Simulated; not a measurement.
The numbers below are computed, except where a source is named.
Po XIX, 66 electrons, occupied as [Kr] 4d10 4f14 5s2 5p4. Level of theory: scalar-relativistic Kohn-Sham, exchange-only LDA, spin-polarised, spherical densities, point nucleus; open shells are filled with parallel spins first (spin-orbit coupling, left out, can overturn this in heavy ions) (a radial shooting solver on a logarithmic mesh with Libxc functionals).

Radial electron density D(r) = 4 pi r^2 rho(r):

```
   r/bohr * D(r) (the largest magnitude, 160, reaches the edge; | marks zero)
 0.000891 |   *
 0.001013 |    *
  0.00116 |     *
 0.001329 |      *
 0.001511 |       *
 0.001731 |         *
 0.001967 |           *
 0.002254 |             *
 0.002582 |               *
 0.002935 |                  *
 0.003362 |                     *
 0.003821 |                        *
 0.004378 |                           *
 0.005016 |                              *
 0.005701 |                                 *
 0.006531 |                                   *
 0.007423 |                                     *
 0.008505 |                                       *
 0.009744 |                                        *
  0.01107 |                                       *
  0.01269 |                                       *
  0.01442 |                                     *
  0.01652 |                                    *
  0.01893 |                                   *
  0.02151 |                                   *
  0.02465 |                                     *
  0.02801 |                                        *
  0.03209 |                                            *
  0.03677 |                                                 *
  0.04179 |                                                     *
  0.04788 |                                                      *
  0.05485 |                                                     *
  0.06234 |                                                 *
  0.07142 |                                             *
  0.08118 |                                          *
    0.093 |                                           *
   0.1066 |                                              *
   0.1211 |                                                  *
   0.1387 |                                                   *
   0.1577 |                                               *
   0.1807 |                                        *
    0.207 |                                *
   0.2352 |                             *
   0.2695 |                              *
   0.3063 |                                 *
   0.3509 |                                  *
   0.4021 |                              *
    0.457 |                        *
   0.5236 |                 *
    0.595 |           *
   0.6817 |        *
    0.781 |     *
   0.8877 |   *
    1.017 | *
    1.156 |*
    1.324 *
    1.517 *
    1.724 *
    1.976 *
    2.245 *
```

D(r) has 4 maxima, at r = 0.0101, 0.0479, 0.134, 0.340 bohr, and minima at 0.0199, 0.0852, 0.243 bohr, inside which lie 1.86, 10.90, 30.18 electrons.

Cost: the run behind this took 0.28 s on one thread (processor not recorded).
